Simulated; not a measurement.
`CB(F)O[SiH3]` and `CB(F)[SiH2]F` differ in one atom or group.

PBE0-D4/def2-TZVP geometries, multiplicity 1. Each molecule was computed in one conformer, which needn't be the lowest.

```
                               property  `CB(F)O[SiH3]`
     HOMO energy (PBE0/def2-TZVPP) / eV           -9.28
    HOMO–LUMO gap (PBE/def2-TZVPP) / eV            7.07
   HOMO–LUMO gap (PBE0/def2-TZVPP) / eV            9.41
HOMO–LUMO gap (ωB97M-V/def2-TZVPP) / eV           13.25
    HOMO energy (B3LYP/def2-TZVPP) / eV           -9.07
     LUMO energy (PBE0/def2-TZVPP) / eV            0.13
```

Question: What does the change do to each property? (An estimate is asked.)

Answer: the program gave:
| property | `CB(F)[SiH2]F` | shift |
| --- | --- | --- |
| HOMO energy (PBE0/def2-TZVPP) / eV | -8.02 | 1.26 |
| HOMO–LUMO gap (PBE/def2-TZVPP) / eV | 4.33 | -2.74 |
| HOMO–LUMO gap (PBE0/def2-TZVPP) / eV | 6.64 | -2.77 |
| HOMO–LUMO gap (ωB97M-V/def2-TZVPP) / eV | 10.84 | -2.41 |
| HOMO energy (B3LYP/def2-TZVPP) / eV | -7.84 | 1.23 |
| LUMO energy (PBE0/def2-TZVPP) / eV | -1.38 | -1.51 |

With PBE0 the HOMO rises by 1.26 eV and the LUMO falls by 1.51 eV, so the gap narrows by about 2.77 eV. PBE moves the HOMO by 1.12 eV and ωB97M-V by 1.40 eV.

B3LYP here is the variant with VWN-RPA as its local correlation; programs differ in this.

Positive LUMOs are unbound, so they and the gaps depend on the basis.

Wall-clock times of runs on species here (10 to 11 atoms): PBE0-D4/def2-TZVPP single point (2 runs), 1.8 to 2.8 s each; wB97M-V/def2-TZVPP single point (2 runs), 6 to 11 s each; B97M-V/def2-TZVPP single point, 9.5 s; PBE0-D4/def2-TZVP relaxation (2 runs), 74 to 75 s each; PBE0-D4/def2-TZVP vibrational analysis, 2 min. They ran on 4 threads of Arm Neoverse V1 or Intel Xeon Platinum 8488C. The hosts were shared, so the times are rough. The program was a development build.
